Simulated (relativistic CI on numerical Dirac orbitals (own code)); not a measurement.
One change at a time: Db XXXII

Base calculation: Dirac-Coulomb-Breit CI, orbitals from a KLI potential per configuration, model QED (radiative potential, 1s self-energy scaled to tabulated hydrogen-like ionisation energies), unscaled Slater integrals.

CI space (outside the closed core [Kr] 4d10 4f14): 5s2 5p6 5d6, 5s2 5p6 5d5 5f, 5s2 5p5 5d7, 5s2 5p6 5d5 6s, 5s2 5p6 5d5 5g, 5s2 5p5 5d6 5f, 5s 5p6 5d7, 5s2 5p6 5d5 6p, 5s2 5p6 5d4 5f 6s, 5s2 5p5 5d6 5g, 5s 5p6 5d6 5f, 5s2 5p6 5d4 6s 6p, 5s2 5p6 5d5 7s, 5s 5p6 5d6 6s, 5p6 5d7 6p, 5s2 5p6 5d4 6s2, 5s2 5p6 5d3 5f 6s2, 5s2 5p6 5d3 5g 6s2, 5s2 5p5 5d4 5f 6s2, 5p6 5d8, 5p5 5d9, 5p5 5d8 5f. Double excitations out of closed p, d and f shells are left out; levels of such configurations are missing from the list, as are those of other unlisted configurations, and high levels can miss mixing partners. These lack a partner that the ground configuration has and come out too high: 5s2 5p5 5d6 5g.

The lowest level and the first level of each name with at least 55 % of one term (blank where a level has no safe partner in the second run):

| Level | Base (cm⁻¹) | Shift (cm⁻¹) |
| --- | --- | --- |
| 5s2 5p6 5d6 3F_4 | 0 | 0 |
| 5s2 5p6 5d6 3P_0 | 69048 | -6435 |
| 5s2 5p6 5d6 5D_3 | 184173 | +2084 |
| 5s2 5p6 5d6 3G_5 | 207254 | -418 |
| 5s2 5p6 5d6 3H_6 | 208250 | -469 |
| 5s2 5p6 5d6 3P_1 | 261448 | -5501 |
| 5s2 5p6 5d6 3F_3 | 267307 | -6430 |
| 5s2 5p6 5d6 5D_2 | 385409 | +1996 |
| 5s2 5p6 5d6 5D_0 | 393687 | +834 |
| 5s2 5p6 5d6 3H_5 | 411171 | -415 |
| 5s2 5p6 5d6 1I_6 | 420492 | -1349 |
| 5s2 5p6 5d6 1D_2 | 522558 | -11903 |
| 5s2 5p6 5d6 1S_0 | 568246 | -16238 |
| 5s2 5p5 5d7 5G°_6 | 1338505 | +7195 |
| 5s2 5p5 5d7 3P°_0 | 1359009 | +4987 |
| 5s2 5p5 5d7 5G°_5 | 1538357 | +7575 |

At this charge energies of transitions that change n are usually good to better than 1 %, and those within a shell (Δn = 0) to a few per cent. Terms inside the open d or f shell come out 10 to 20 % too wide with unscaled integrals.

Problem. One thing was changed in a second run, which moved the levels as shown. Which?
A. valence Slater integrals scaled by 0.9
B. configuration mixing switched off
C. QED terms removed
D. only the first 3 configurations
E. Breit term removed

Solution. A. Valence Slater integrals scaled by 0.9. Scaling acts on the splittings between terms and on the mixing, and leaves the fine structure of pure LS terms nearly alone; in jj coupling it moves the levels of one term differently.

LS names give the leading component of a level, which can be under half, so a name can repeat, a term be missing and a line seem to break the LS rules.

Cost: two timed runs behind this took 17 s of wall time each, on one thread of Arm Neoverse V1. The hosts were shared with other jobs.
